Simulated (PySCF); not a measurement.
These are PBE-D3(BJ)/def2-TZVP // TPSS-D3(BJ)/def2-SVP in PySCF values and carry that method's errors. Isolated molecules, 0 K electronic values unless said otherwise. One relaxed conformer stands for a flexible species; it need not be the lowest. 

Reference species: [Ta(OH)2(CH3)3] (neutral, multiplicity 1).

- mean distance from the central atom to its bonded neighbours: 2.089 Å
- LUMO: -1.96 eV

Changed species: [Ta(OH)5] (0 of 5 OH replaced by CH3; the reference has 3 of 5 OH replaced by CH3).

Question: What does the change do to the mean distance from the central atom to its bonded neighbours and LUMO?

Answer: the mean distance from the central atom to its bonded neighbours drops by 0.151 Å, to 1.938 Å; the LUMO goes up by 0.19 eV, to -1.77 eV.
